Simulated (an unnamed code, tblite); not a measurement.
Removing and adding an electron: Mn(S2CMe)3 (C₆H₉MnS₆). Charge 0, multiplicity 5. Geometry: PBE-D4/def2-SVP. The unnamed code, gas phase; energy differences of separate SCF runs; the oxidised species was run as a quartet alone; the reduced species was run as a sextet alone.

Cartesian coordinates in Å:
```
Mn -0.0812 -0.0563 -0.0011
S -0.7582 0.3444 2.4780
C -1.0924 1.8734 1.8403
C -1.5595 2.9994 2.7216
S -0.8489 2.1845 0.1681
H -2.1880 3.7195 2.1617
H -2.1120 2.6097 3.5979
H -0.6736 3.5534 3.1011
S 0.2741 -2.4185 0.0162
C -1.3534 -2.4810 -0.4895
C -2.0471 -3.7867 -0.7236
S -2.1701 -0.9953 -0.6798
H -2.7932 -3.6961 -1.5377
H -1.3194 -4.5873 -0.9594
H -2.5940 -4.0813 0.1984
S 2.2037 0.5069 0.3231
C 2.3374 0.5589 -1.3901
C 3.6845 0.8367 -1.9988
S 0.9865 0.2565 -2.3580
H 3.5749 1.2831 -3.0054
H 4.2933 1.4975 -1.3508
H 4.2367 -0.1214 -2.1123
```

The xTB rows come from tblite. The order of the spin states hangs on the level: the triplet lies 0.31 eV below the quintet at PBE-D4/def2-TZVP, but 0.19 eV above it at r2SCAN-D4/def2-TZVP.

```csv
level,−HOMO (eV),vertical IE (eV),−LUMO (eV),vertical EA (eV),HOMO–LUMO gap (eV),IE − EA (eV),remarks
GFN1-xTB,–,11.47,–,6.18,–,5.29,–
PBE-D4/def2-TZVP,4.21,6.39,3.77,1.64,0.44,4.75,"HOMO above zero (-1 sextet), spin-contaminated (⟨S²⟩ 3.94) (+1 quartet)"
PBE0-D4/def2-TZVP,5.74,–,3.53,2.30,2.21,–,spin-contaminated (⟨S²⟩ 6.18) (quintet)
```

(1) Estimate the rows for GFN2-xTB, r2SCAN-D4/def2-TZVP.

Results:

(1) 
| level | −HOMO (eV) | vertical IE (eV) | −LUMO (eV) | vertical EA (eV) | HOMO–LUMO gap (eV) | IE − EA (eV) | remarks |
| --- | --- | --- | --- | --- | --- | --- | --- |
| GFN2-xTB | – | 11.34 | – | 6.83 | – | 4.51 | – |
| r2SCAN-D4/def2-TZVP | 4.61 | – | 4.01 | 1.92 | 0.60 | – | HOMO above zero (-1 sextet), spin-contaminated (⟨S²⟩ 6.13) (quintet) |

Run but left out: r2SCAN-D4/def2-TZVP, PBE0-D4/def2-TZVP (charge +1 quartet: ⟨S²⟩ 4.09 to 4.35, where a pure state has 3.75).   A HOMO above zero means that the electron is unbound at that level or that self-interaction error raises the level; the energy of removing that electron tells which. HOMO and LUMO are the levels of the spin that leaves or enters (xTB has no such levels and no spin-polarisation term). Other spin states of the ions may lie lower, which would lower the ionisation energy or raise the affinity. Raw xTB energy differences between charge states are shifted by several eV; the methods need an empirical correction for them. Sets without diffuse functions give affinities that are too small.

Wall-clock times with 22 atoms in the input: PBE-D4/def2-TZVP single point in the unnamed code (3 runs), 16 to 20 s each on 8 threads; r2SCAN-D4/def2-TZVP single point in the unnamed code (2 runs), 35 s each on 8 threads; PBE0-D4/def2-TZVP single point in the unnamed code (2 runs), 74 to 82 s each on 8 threads. They ran on Arm Neoverse V2. The times give a sense of scale, and aren't a controlled comparison. The hosts were shared, and the unnamed code was a development build.
